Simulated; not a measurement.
One composition, many first guesses: LaH3. Multiplicity 1 throughout.

Level of theory: CCSD(T)/def2-TZVP with def2 ECPs, restricted, no frozen orbitals as run.

|  | start | first stationary point | final structure | point group | ΔE (kcal/mol) |
|---|---|---|---|---|---|
| A | T-shaped | first-order saddle (D3h; trigonal planar; against the end: sorted bond angles differing by up to 9°) | same bonds, pyramidal, angles summing to 332° | C3v | 0.0 |
| B | trigonal planar | first-order saddle (D3h; trigonal planar; against the end: sorted bond angles differing by up to 9°) | same bonds, pyramidal, angles summing to 332° | C3v | 0.0 |
| C | pyramidal, angles summing to 284° | minimum | same bonds, pyramidal, angles summing to 332° | C3v | 0.0 |

A symmetric start tends to keep its symmetry and may stop on a saddle point; such points were followed down their imaginary modes. ΔE is the electronic energy of the final structure above the lowest one found. Bonds are judged by distance (1.2 times the sum of covalent radii, 1.32 for bridging hydrogen, 1.5 where pieces are held stiffly; atoms across a flat four-ring of two O, N, S or halogen bridges, and doubly bridged s-block atoms, are not joined). A few starts can't show that the lowest structure is among them.
Frozen orbitals beyond the core potentials: 0. Spin–orbit coupling is left out, which matters for heavy atoms.
